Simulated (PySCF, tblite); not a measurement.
Isomers of C7H17P, one GFN2-xTB conformer each. Single-point energies are computed at PBE0/pcSseg-1 (PySCF, gas phase, no added dispersion term), electronic only.

Problem. Rank them by PBE0/pcSseg-1 energy, lowest first (kcal/mol).
A. `[CH3:1][CH2:2][CH2:3][P:4]([CH3:5])[CH:6]([CH3:7])[CH3:8]` with C1–C2–C3–P4 175°, C2–C3–P4–C5 77°, C3–P4–C6–C7 77°
B. `[CH3:1][CH:2]([CH3:3])[P:4]([CH3:5])[CH:6]([CH3:7])[CH3:8]` with C1–C2–P4–C5 167°, C2–P4–C6–C7 179°
C. `[CH3:1][CH2:2][CH2:3][PH:4][C:5]([CH3:6])([CH3:7])[CH3:8]` with C1–C2–C3–P4 -177°, C2–C3–P4–C5 -171°

Solution. A (0.0), B (1.1), C (3.7).

Neighbours under 2.5 kcal/mol apart (CCCP(C)C(C)C and CC(C)P(C)C(C)C) can change places with a better method, another conformer or zero-point energy. GFN2-xTB itself gives, in the same order: 0.9, 2.0, 0.0. GFN2-xTB puts CCCPC(C)(C)C lowest instead; measured from each level's own lowest isomer, the values differ by up to 3.7 kcal/mol (CCCPC(C)(C)C: 0.0 against 3.7).

Problem. Which frontier levels, dipoles and rotational constants go with these structures?

Solution. 
```
        SMILES  HOMO (eV, PBE0/pcSseg-1)  LUMO (eV)  dipole (D)       A, B, C (MHz)
  CCCP(C)C(C)C                     -6.43       1.27        1.22  2834, 872.1, 725.8
CC(C)P(C)C(C)C                     -6.32       1.21        1.29   2365, 1145, 975.8
  CCCPC(C)(C)C                     -6.64       0.82        1.28  3282, 771.7, 738.0
```

Problem. What happens when harmonic zero-point energies from GFN2-xTB frequencies are added?

Solution. 
```csv
SMILES,ZPE (kcal/mol),electronic (kcal/mol),with ZPE (kcal/mol)
CCCP(C)C(C)C,140.1,0.0,0.0
CC(C)P(C)C(C)C,140.0,1.1,1.0
CCCPC(C)(C)C,139.5,3.7,3.1
```

The zero-point energies span 0.6 kcal/mol. The order is unchanged.

Wall times with 25 atoms in the input, where recorded: PBE0/pcSseg-1 NMR shielding in PySCF (3 runs), 49 s to 2.2 min each. They ran on one thread of Arm Neoverse N1 or Intel Xeon 6975P-C (where recorded). Some hosts were shared with other jobs, which can slow a run.
